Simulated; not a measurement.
Consider the substitution at a C–Si bond: `CC(C)=C[SiH3]` + HCl → `CC(C)=CCl` + SiH₄.

Gas-phase electronic energies from the program, PBE0-D4/def2-TZVP geometries. CBS: MP2 limit from def2 TZ/QZ plus the TZ coupled-cluster correction, frozen cores. This one scheme is used for every species.

`CC(C)=C[SiH3]`:

Z-matrix (Å, degrees):
```
C
C 1 1.496
H 1 1.095 2 110.5
H 1 1.095 2 110.5 3 117.7
H 1 1.091 2 112.9 3 -121.1
C 2 1.496 1 114.8 3 -58.8
C 2 1.338 1 123.0 3 121.3
H 6 1.090 2 111.8 1 179.8
H 6 1.095 2 110.6 1 -59.1
H 6 1.095 2 110.7 1 58.6
Si 7 1.858 2 125.9 1 0.0
H 7 1.089 2 117.1 1 179.9
H 11 1.487 7 108.9 2 -179.9
H 11 1.490 7 112.2 2 -60.2
H 11 1.490 7 112.2 2 60.5
```

HCl:

```xyz
2

Cl   -0.101    0.512    0.370
H     0.101   -0.512   -0.370
```

`CC(C)=CCl`:

Z-matrix (Å, degrees):
```
C
C 1 1.490
H 1 1.095 2 110.3
H 1 1.095 2 110.3 3 117.5
H 1 1.089 2 112.3 3 -121.2
C 2 1.496 1 116.4 3 -58.7
C 2 1.328 1 124.4 3 121.3
H 6 1.091 2 112.1 1 -180.0
H 6 1.095 2 110.6 1 -59.0
H 6 1.095 2 110.6 1 59.0
Cl 7 1.726 2 124.8 1 -0.0
H 7 1.082 2 122.6 1 180.0
```

SiH₄:

```xyz
5

Si    0.000    0.000    0.000
H     0.194    1.356    0.573
H     0.825   -0.978    0.753
H     0.413    0.002   -1.426
H    -1.432   -0.380    0.100
```

```tsv
level	ΔE (kJ/mol)
MP2/def2-TZVPP	51.0
MP2/def2-QZVPP	51.4
SCS-MP2/def2-QZVPP	49.0
MP2/CBS(def2)	51.5
```

Task: What does CCSD(T)/CBS give? (Estimate.)

Result: The calculation gave: +51.6 kJ/mol. The listed levels differ from it by -0.6, -0.2, -2.6, -0.1 kJ/mol.

Largest T1 diagnostic among the species: 0.011.

From PBE to PBE0 (25 % exact exchange), in def2-TZVPP and without D4, ΔE moves by +4.3 kJ/mol. The D4 term adds +4.8 kJ/mol with B3LYP and +2.9 kJ/mol with PBE0; it sums over pairs of atoms, weighted by their polarisabilities, and B3LYP, whose exchange is more repulsive, gets the larger term.

CCSD(T)/CBS has its own doubt, a few kJ/mol and more with outer-core shells, so smaller differences from it don't rank the levels.

B3LYP here is the variant with VWN-RPA as its local correlation; programs differ in this.

Wall times of runs on species here (2 to 15 atoms): PBE0-D4/def2-TZVPP single point (4 runs), 0.2 to 4.1 s each on 2 to 4 threads; CCSD(T)/def2-QZVPP single point (2 runs), 0.95 to 12 s each on 2 threads; PBE0-D4/def2-TZVP vibrational analysis (3 runs), 1.5 s to 3.3 min each on 2 to 4 threads; PBE0-D4/def2-TZVP relaxation (4 runs), 0.65 to 23 s each on 2 to 4 threads; MP2/def2-QZVPP single point (2 runs), 25 to 45 s each on 4 threads; CCSD(T)/def2-TZVPP single point (4 runs), 0.25 s to 12 min each on 2 to 4 threads. The processor was Arm Neoverse V2 (where recorded). Some hosts were shared, and the program was a development build.
